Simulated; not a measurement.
Po+, configuration [Xe] 4f14 5d10 6s1 6p4 (not the ground configuration). All-electron calculation, Dirac Kohn-Sham, PBEsol, spin-unpolarised, spherical densities, point nucleus; open shells fill j = l - 1/2 first. Program: a radial shooting solver on a logarithmic mesh with Libxc functionals.

Spin-orbit splittings of the eigenvalues, e(l+1/2) - e(l-1/2), with zeta = 2 splitting/(2l+1) and mean radii in bohr:

| shell | occ. | splitting (eV) | zeta (eV) | <r> j=l-1/2 | <r> j=l+1/2 |
|---|---|---|---|---|---|
| 2p | 6 | 2456 | 1637 | 0.05292 | 0.06209 |
| 3p | 6 | 551.7 | 367.8 | 0.1587 | 0.1754 |
| 3d | 10 | 116.5 | 46.60 | 0.1521 | 0.1572 |
| 4p | 6 | 137.0 | 91.31 | 0.3705 | 0.4054 |
| 4d | 10 | 25.55 | 10.22 | 0.4080 | 0.4191 |
| 4f | 14 | 5.979 | 1.708 | 0.4261 | 0.4322 |
| 5p | 6 | 27.25 | 18.17 | 0.8589 | 0.9465 |
| 5d | 10 | 3.473 | 1.389 | 1.149 | 1.188 |
| 6p | 4 | 2.924 | 1.949 | 2.379 | 2.676 |

Run time: the run behind this needed 0.21 s of wall time on one thread (processor not recorded).
